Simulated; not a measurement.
Reaction (formal exchange of groups at a B–C bond): `C=C(F)BO` + `C[SiH]1SS1` → `OB[SiH]1SS1` + `C=C(C)F`

Calculated with an electronic-structure code (gas phase, PBE0-D4/def2-TZVP geometries, no zero-point term in ΔE). CBS: MP2 limit from def2 TZ/QZ plus the TZ coupled-cluster correction, frozen cores. DFT in def2-TZVPP. Each species was taken in one conformer, which may not be the lowest.

| level | ΔE (kJ/mol) |
| --- | --- |
| BHLYP-D4 | 69.3 |
| BHLYP | 69.1 |
| CCSD(T)/def2-SVP | 59.9 |
| MP2/CBS(def2) | 71.6 |

What does CCSD(T)/CBS give? (Best estimate.)

The program gave: +68.0 kJ/mol. The listed levels differ from it by 1.3, 1.1, -8.1, 3.6 kJ/mol.

Largest T1 diagnostic among the species: 0.015.

Leaving LDA and LC-ωPBE aside and taking each functional with its dispersion term where it has one, the values, not all of them listed here, spread over 13.0 kJ/mol, from PBE-D4 to ωB97M-V. From BLYP to BHLYP (50 % exact exchange), in def2-TZVPP and without D4, ΔE moves by +5.3 kJ/mol.

CCSD(T)/CBS has its own doubt, a few kJ/mol and more with outer-core shells, so smaller differences from it don't rank the levels.

Wall-clock times of runs on species here (8 to 9 atoms): PBE-D4/def2-TZVPP single point (4 runs), 1.3 to 3.4 s each; PBE0-D4/def2-TZVP vibrational analysis (4 runs), 53 s to 2.7 min each. They ran on 2 to 4 threads of Arm Neoverse V1 or Arm Neoverse V2. The hosts were shared with other jobs. The program was a development build.
